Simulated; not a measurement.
Values are calculated unless marked as measured or tabulated.
Task: Isoelectronic series with 8 electrons, all held in the configuration [He] 2s2 2p4, which need not be the ground one along the series. Level of theory: scalar-relativistic Kohn-Sham, r2SCAN, spin-polarised, spherical densities, finite nucleus; open shells are filled with parallel spins first (spin-orbit coupling, left out, can overturn this in heavy ions); meta-GGA in the generalised Kohn-Sham scheme; Fermi nuclear charge, rms radius of each element as measured or else 0.836 A^(1/3) + 0.57 fm (a radial shooting solver on a logarithmic mesh with Libxc functionals). Total energies (hartree) and orbital eigenvalues (eV):

ion,E (hartree),2p down,2p up,2s down
O,-75.09032,-6.7847,-10.9547,-22.7442
Al5+,-230.70118,-171.5948,-181.6328,-210.8229
Ar10+,-474.89043,-509.2395,-525.0955,-573.0647
V15+,-808.52089,-1018.825,-1040.508,-1109.907
Ni20+,-1232.88289,-1701.321,-1728.852,-1824.253
As25+,-1749.65731,-2558.286,-2591.690,-2720.223
Sr30+,-2360.94393,-3591.731,-3631.041,-3803.117
Tc35+,-3069.29602,-4804.095,-4849.346,-5079.514
Cd40+,-3877.77965,-6198.238,-6249.474,-6557.442
I45+,-4790.04738,-7777.454,-7834.724,-8246.602
Ce50+,-5810.4223,-9545.475,-9608.834,-10158.65
Eu55+,-6943.9895,-11506.50,-11576.01,-12307.54
Er60+,-8196.8341,-13665.19,-13740.92,-14710.15
Ta65+,-9576.1510,-16026.73,-16108.76,-17386.79
Pt70+,-11090.5381,-18596.82,-18685.23,-20362.13
Bi75+,-12750.2825,-21381.73,-21476.61,-23666.28
Ra80+,-14567.5962,-24388.33,-24489.78,-27335.87
Np85+,-16558.5431,-27624.09,-27732.23,-31418.79
Lr95+,-21139.7764,-34816.66,-34938.60,-41071.20
Hs100+,-23785.4622,-38792.07,-38921.15,-46816.08

Estimate the row of Cf90+.

Result: E (hartree) -18741.3199; 2p down -31097.23; 2p up -31212.19; 2s down -35972.20.

Run times: 21 timed runs behind this needed 0.05 to 0.1 s of wall time each (median 0.06 s), on one thread (processor not recorded).
